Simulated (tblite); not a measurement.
Calculated harmonic vibrations of the isolated species, GFN2-xTB (tblite), most abundant isotopes, no scaling. Errors from tens to a few hundred cm⁻¹ against measured bands are possible. Modes of hydrogen on phosphorus and silicon can be 10 to 20 % off. One conformer each. Open shells enter through the occupations alone, without spin polarisation, and single modes of such species can be off by tens of per cent. Thermal functions are those of the rigid rotor and harmonic oscillator, without mixing of conformers.

**Question.** Order these by their ideal-gas entropy at 500 K and 1 bar, highest first (J/(mol K)).
A. `[H]/[C]=C(\C[SiH3])C(F)=C(F)F` [radical]
B. `[PH3+][SiH2]c1ccco1`
C. `C[S@@](=O)c1cc[n-]c1`
D. `[PH][Si@@H]1CCC=CO1` [radical]
E. `CCPCC`

**Answer.** A (546.9), D (478.3), B (472.8), C (463.1), E (437.8).

```csv
SMILES,atoms,mass (u),symmetry number,modes under 300 cm⁻¹,ZPE (kJ/mol),S translation (J/(mol K)),S rotation,S vibration,S spin,S,Cp
[H]/[C]=C(\C[SiH3])C(F)=C(F)F,15,151.02,1,7,231.2,182.2,131.5,227.4,5.8,546.9,230.6
[PH][Si@@H]1CCC=CO1,15,131.01,1,5,284.9,180.4,126.1,166.0,5.8,478.3,199.7
[PH3+][SiH2]c1ccco1,15,131.01,1,5,267.1,180.4,126.4,165.9,0.0,472.8,209.6
C[S@@](=O)c1cc[n-]c1,14,128.02,1,5,259.4,180.1,125.7,157.3,0.0,463.1,189.0
CCPCC,16,90.06,1,6,364.5,175.7,118.1,144.0,0.0,437.8,180.9
```

Entropies and Cp are for 500 K and 1 bar.

Cost: 3 of the runs behind this (GFN2-xTB harmonic vibrations; inputs of 14 to 15 atoms) took 0.67 to 1.9 s of wall time each, on one thread of various AMD EPYC, Arm Neoverse and Intel Xeon processors. The hosts were shared with other jobs, which can slow a run.
